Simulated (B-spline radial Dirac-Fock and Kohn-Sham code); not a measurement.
**Photoemission from Es²⁺ at 1430 eV, detector at θ = 54.7°, φ = 180°**

System: the Es²⁺ ion, configuration [Rn] 5f11. Method: Dirac-Hartree-Slater photoionisation with a Latter tail; cross sections with all multipoles, angular parameters from the dipole term and its interference with E2. Computed with a radial B-spline solver. Thresholds are orbital energies of the model. For linearly polarised light dσ/dΩ = σ/(4π) [1 + β P₂(cos θ) + (δ + γ cos²θ) sin θ cos φ], with θ from the polarisation vector and φ the angle between the beam and the projection of the electron momentum on the plane normal to the polarisation. The dipole factor is 1 + βP₂ and the non-dipole term is the rest of the bracket. Open shells are filled statistically over j.

| subshell | threshold (eV) | σ (kb) | β | γ | δ | dipole factor | non-dipole term | dσ/dΩ (kb/sr) |
| --- | --- | --- | --- | --- | --- | --- | --- | --- |
| 4p3/2 | 1331.1 | 122 | -0.18 | -0.25 | 0.217 | 1.000 | -0.109 | 8.65 |
| 4d3/2 | 1039.1 | 173 | 0.07 | 0.08 | 0.189 | 1.000 | -0.175 | 11.3 |
| 4d5/2 | 974.7 | 275 | 0.53 | 0.23 | 0.126 | 1.000 | -0.165 | 18.3 |
| 4f5/2 | 588.6 | 487 | 0.76 | -0.05 | 0.029 | 1.001 | -0.010 | 38.4 |
| 4f7/2 | 570.6 | 622 | 0.80 | -0.05 | 0.032 | 1.001 | -0.012 | 48.9 |
| 5s | 443.9 | 11.6 | 1.32 | 0.74 | 0.005 | 1.001 | -0.205 | 0.733 |
| 5p1/2 | 368.1 | 9.29 | 1.01 | 0.75 | 0.006 | 1.001 | -0.208 | 0.586 |
| 5p3/2 | 275.4 | 40.3 | 1.08 | 0.37 | 0.013 | 1.001 | -0.112 | 2.85 |
| 5d3/2 | 163.2 | 43.9 | 0.86 | 0.16 | 0.006 | 1.001 | -0.049 | 3.33 |
| 5d5/2 | 149.3 | 65.7 | 1.20 | 0.12 | 0.003 | 1.001 | -0.035 | 5.05 |
| 5f5/2 | 26.41 | 34.5 | 1.03 | 0.02 | 0.033 | 1.001 | -0.031 | 2.66 |
| 5f7/2 | 24.42 | 42.8 | 1.05 | 0.02 | 0.036 | 1.001 | -0.034 | 3.30 |
| 6s | 77.94 | 2.68 | 1.41 | 0.68 | 0.002 | 1.001 | -0.189 | 0.173 |
| 6p1/2 | 55.07 | 1.85 | 1.19 | 0.72 | -0.011 | 1.001 | -0.186 | 0.120 |
| 6p3/2 | 40.35 | 6.25 | 1.18 | 0.35 | 0.002 | 1.001 | -0.096 | 0.450 |
